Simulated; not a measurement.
Coulomb parameter of the 5f shell of the neptunium ion Np2+ in the model configuration [Rn] 5f3.5 7s1.5, as a second difference U = [E(n + 0.25) + E(n - 0.25) - 2 E(n)] / (0.25)^2 with all orbitals relaxed. "Bare": the charge of the atom changes with n. "Screened": the 7s shell takes up the change at fixed total charge, which measures U(5f,5f) + U(7s,7s) - 2 U(5f,7s). Calculated with a radial shooting solver on a logarithmic mesh with Libxc functionals: Dirac Kohn-Sham, PBEsol, spin-unpolarised, spherical densities, finite nucleus; open shells are shared between the two j in proportion to 2j + 1; Fermi nuclear charge, rms radius 5.7436 fm.

start: configuration [Rn] 5f3.5 7s1.5; E - E(n) (eV) 0.000
bare +0.25: configuration [Rn] 5f3.75 7s1.5; E - E(n) (eV) -4.973
bare -0.25: configuration [Rn] 5f3.25 7s1.5; E - E(n) (eV) 5.792
screened +0.25: configuration [Rn] 5f3.75 7s1.25; E - E(n) (eV) -1.076
screened -0.25: configuration [Rn] 5f3.25 7s1.75; E - E(n) (eV) 1.305

U(bare) = 13.092 eV, U(screened by 7s) = 3.665 eV.

Cost: 5 timed runs behind this needed 0.18 to 0.19 s of wall time each (median 0.18 s), on one thread (processor not recorded).
